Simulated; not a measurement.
A set of 12 reactions (ligand exchange), with CCSD(T)/CBS values in kJ/mol:

```tsv
reaction	ΔE
`[CH3][SnH2][BH][SiH3]` + `C=N` → `C=NB[SiH3]` + `[CH3][SnH3]`	-128.1
`CBCN` + H₂Te → `NCB[TeH]` + CH₄	-76.6
`[OH][AlH][Cl]` + `FBS` → `[OH][AlH][S]BF` + HCl	40.2
`C[SiH2]BN` + `O[SiH3]` → `C[SiH2]BO[SiH3]` + NH₃	11.1
`B[NH][GeH3]` + `OB[SiH2][AlH2]` → `BOB[SiH2][AlH2]` + `[NH2][GeH3]`	35.3
`N[SiH](N)N[SiH3]` + NH₃ → `N[SiH](N)N` + `N[SiH3]`	14.8
`CO[SiH](Cl)SC` + NH₃ → `CS[SiH](N)Cl` + CH₃OH	43.3
`CO[SiH](Cl)SC` + NH₃ → `CO[SiH](N)Cl` + CH₃SH	-2.5
`O[Si@H](Cl)[Si@H](F)Cl` + H–F → `F[Si@H](Cl)[Si@@H](F)Cl` + H₂O	-33.6
`[OH][Al]([Cl])[SiH2]Cl` + H₂S → `[OH][Al]([SH])[Cl]` + `[SiH3]Cl`	-106.4
`[CH3][AlH][S][SiH3]` + `B[SeH]` → `B[Se][AlH][CH3]` + `[SiH3]S`	1.0
`C#C[Si](F)(F)Cl` + `O[SiH3]` → `F[Si](F)(Cl)O[SiH3]` + `C#C`	-95.6
```

Program: an electronic-structure code. Geometries: PBE0-D4/def2-TZVP. ΔE: electronic, gas phase. CCSD(T)/CBS is the MP2 limit (def2-TZVPP, def2-QZVPP) plus CCSD(T) − MP2 in def2-TZVPP, frozen cores. This one scheme is used for every species. DFT in def2-TZVPP. B3LYP here is the variant with VWN-RPA as its local correlation; programs differ in this. def2 core potentials past Kr. For Ge, Se, Sn, Te outer-core shells are correlated without core-valence functions, which leaves a few kJ/mol of doubt a bond. Scalar relativity is left out up to krypton. One conformer a species, not always the lowest. Close contacts that the SMILES don't draw, and that count in the energies: F···Al 2.04 Å in `[OH][AlH][S]BF`; H···Al 1.94 Å in `B[Se][AlH][CH3]`.

Task: Give the mean, mean absolute and largest difference (level minus CCSD(T)/CBS, kJ/mol) for: r2SCAN-D4, PBE0-D4, B3LYP-D4, ωB97X-V, B2PLYP, PBE, r2SCAN, HF/def2-TZVPP, CCSD/def2-TZVPP, HF/def2-QZVPP, SCS-MP2/def2-QZVPP, HF/CBS(def2), MP2/CBS(def2), CCSD/CBS(def2). (Estimate.)

Result: The calculation gave: 
```csv
level,mean,mean absolute,largest
r2SCAN-D4,-1.5,4.4,-27.2
PBE0-D4,1.1,5.2,-18.4
B3LYP-D4,0.2,5.7,-23.6
ωB97X-V,1.1,3.9,12.2
B2PLYP,-0.9,5.5,-19.8
PBE,0.5,8.7,-30.4
r2SCAN,-1.8,5.0,-28.1
HF/def2-TZVPP,-0.2,13.5,31.8
CCSD/def2-TZVPP,0.9,3.0,-7.6
HF/def2-QZVPP,-0.9,14.1,30.7
SCS-MP2/def2-QZVPP,-0.5,2.1,-7.8
HF/CBS(def2),-1.0,14.1,30.6
MP2/CBS(def2),-1.0,3.1,-9.8
CCSD/CBS(def2),0.1,2.6,4.9
```

The largest T1 diagnostic in the set is 0.017, for `C=NB[SiH3]` (customary mark 0.02).

CCSD(T)/CBS is a level of theory with its own doubt, and the functionals carry their triple-zeta basis error, so these figures describe this set and don't rank the functionals.

Wall-clock times of runs on species here (2 to 14 atoms): PBE0-D4/def2-TZVPP single point (43 runs), 0.15 to 4.7 s each on 2 to 4 threads, plus one NVIDIA H100 GPU for one of the runs; wB97X-V/def2-TZVPP single point (43 runs), 0.4 to 14 s each on 2 to 4 threads, plus one NVIDIA H100 GPU for one of the runs; PBE0-D4/def2-TZVP relaxation (43 runs), 0.6 s to 3.9 min each on 2 to 4 threads, plus one NVIDIA H100 GPU for one of the runs; PBE0-D4/def2-TZVP vibrational analysis (34 runs), 0.8 s to 3.7 min each on 2 to 4 threads. They ran on various AMD EPYC, Arm Neoverse and Intel Xeon processors (where recorded). Some hosts and some GPUs were shared, so the times are rough. The program was a development build.
